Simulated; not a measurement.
Input file:

```yaml
crystal:
  periodic: [false, false, false]
  atoms:
    - { symbol: Ge, position_ang: [0.232821, 0.079452, 0.192282] }
    - { symbol: H, position_ang: [-0.136216, -0.267816, 1.652043] }
    - { symbol: H, position_ang: [1.762644, 0.238122, 0.0431] }
    - { symbol: Ge, position_ang: [-1.041541, 1.951568, -0.724132] }
    - { symbol: H, position_ang: [-2.551305, 1.667874, -0.605518] }
    - { symbol: H, position_ang: [-0.704857, 3.23358, 0.067677] }
    - { symbol: H, position_ang: [-0.674965, 2.164619, -2.205377] }
    - { symbol: F, position_ang: [-0.195181, -1.337198, -0.758475] }
basis:
  gaussian: { orbitals: def2-SVP }
hamiltonian:
  xc: b3lyp
neb:
  order_check: false
  images: 5
  f_tol: 0.05
  max_iterations: 60
  final_atoms:
    - { symbol: Ge, position_ang: [-0.90316687, -0.3302224, 0.64486092] }
    - { symbol: H, position_ang: [1.63518595, -0.00906227, 0.98878445] }
    - { symbol: H, position_ang: [1.63179233, 0.49319252, 0.41112227] }
    - { symbol: Ge, position_ang: [-1.15025863, 1.86371296, -0.65841803] }
    - { symbol: H, position_ang: [-2.58487954, 1.89318994, -1.25263847] }
    - { symbol: H, position_ang: [-1.002928, 3.14319852, 0.20741269] }
    - { symbol: H, position_ang: [-0.17377365, 1.98902167, -1.85477601] }
    - { symbol: F, position_ang: [-0.76057159, -1.31282994, -0.82474783] }
  initial_path:
    images:
      - { positions_ang: [[0.232821, 0.079452, 0.192282], [-0.136216, -0.267816, 1.652043], [1.762644, 0.238122, 0.0431], [-1.041541, 1.951568, -0.724132], [-2.551305, 1.667874, -0.605518], [-0.704857, 3.23358, 0.067677], [-0.674965, 2.164619, -2.205377], [-0.195181, -1.337198, -0.758475]] }
      - { positions_ang: [[0.15323941, 0.05272317, 0.13013263], [0.27266096, -0.17702778, 1.55794732], [1.72894321, 0.15484947, 0.20771192], [-1.07012718, 1.95429845, -0.74972465], [-2.56942872, 1.65099705, -0.7758277], [-0.82795505, 3.17850741, 0.13879632], [-0.59258714, 2.26392172, -2.16675141], [-0.40334549, -1.3480685, -0.68068443]] }
      - { positions_ang: [[0.07365782, 0.02599434, 0.06798326], [0.68153792, -0.08623955, 1.46385163], [1.69524243, 0.07157695, 0.37232383], [-1.09871336, 1.9570289, -0.77531729], [-2.58755245, 1.6341201, -0.9461374], [-0.9510531, 3.12343482, 0.20991564], [-0.51020928, 2.36322445, -2.12812583], [-0.61150998, -1.35893901, -0.60289385]] }
      - { positions_ang: [[-0.00592378, -0.0007345, 0.00583389], [1.09041488, 0.00454867, 1.36975595], [1.66154164, -0.01169558, 0.53693575], [-1.12729954, 1.95975936, -0.80090994], [-2.60567617, 1.61724316, -1.1164471], [-1.07415115, 3.06836224, 0.28103496], [-0.42783142, 2.46252717, -2.08950024], [-0.81967446, -1.36980951, -0.52510328]] }
      - { positions_ang: [[-0.30500481, -0.1105638, 0.2188429], [1.27200524, 1.169e-05, 1.24276545], [1.65162521, 0.15660045, 0.49499793], [-1.13495257, 1.92774389, -0.75341263], [-2.59874396, 1.70922542, -1.16184422], [-1.0504101, 3.09330766, 0.2564942], [-0.3431455, 2.304692, -2.01125883], [-0.79997351, -1.35081632, -0.6249848]] }
      - { positions_ang: [[-0.60408584, -0.2203931, 0.43185191], [1.45359559, -0.00452529, 1.11577495], [1.64170877, 0.32489648, 0.4530601], [-1.1426056, 1.89572842, -0.70591533], [-2.59181175, 1.80120768, -1.20724135], [-1.02666905, 3.11825309, 0.23195344], [-0.25845957, 2.14685684, -1.93301742], [-0.78027255, -1.33182313, -0.72486631]] }
      - { positions_ang: [[-0.90316687, -0.3302224, 0.64486092], [1.63518595, -0.00906227, 0.98878445], [1.63179233, 0.49319252, 0.41112227], [-1.15025863, 1.86371296, -0.65841803], [-2.58487954, 1.89318994, -1.25263847], [-1.002928, 3.14319852, 0.20741269], [-0.17377365, 1.98902167, -1.85477601], [-0.76057159, -1.31282994, -0.82474783]] }
```

Run as:

```bash
$ dft run input.yaml --threads 2 --pin off --max-ram 3072MiB --backend cpu --events-out ev --progress --plain --runs-dir out
```

Hardware: 2 threads of Arm Neoverse V2 (shared host).

Question: Roughly how long does this run take, and how much memory?

Answer: 5.4 min, with a peak of 0.25 GiB, for 30 band iterations.
